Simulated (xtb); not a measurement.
xtb was given this input for formaldehyde in its triplet state, an excited state (the ground state is a singlet):
```
$ xtb mol.xyz --gfn 2 --uhf 2 --opt vtight --json

# file mol.xyz
4

C     -0.06072319     0.00183616     0.01505723
O      1.10540411    -0.21826238    -0.01357324
H     -0.75058322    -0.82960531    -0.03730831
H     -0.37091964     1.01439929     0.04621805
```

Task: What does this run give for the total energy at the end of the optimisation, dipole moment?

Result: 
| Property | Value |
|---|---|
| total energy at the end of the optimisation | -7.0431 Eh |
| dipole moment | 2.74 D |
